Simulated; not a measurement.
Species: H$_{4}$GeO$_{3}$, SMILES `[OH][GeH]([OH])[OH]` (charge 0, multiplicity 1), formula H$_{4}$GeO$_{3}$.

Task: How many basis functions does frozen-core CCSD(T)/cc-pVTZ // PBE-D3(BJ)/def2-TZVP use, how many core orbitals are frozen, and how many electrons are correlated?

Result: 189 basis functions and 12 frozen orbitals, which leaves 36 correlated electrons (filled d shells below the valence shell are correlated). Core time is of the order of minutes.
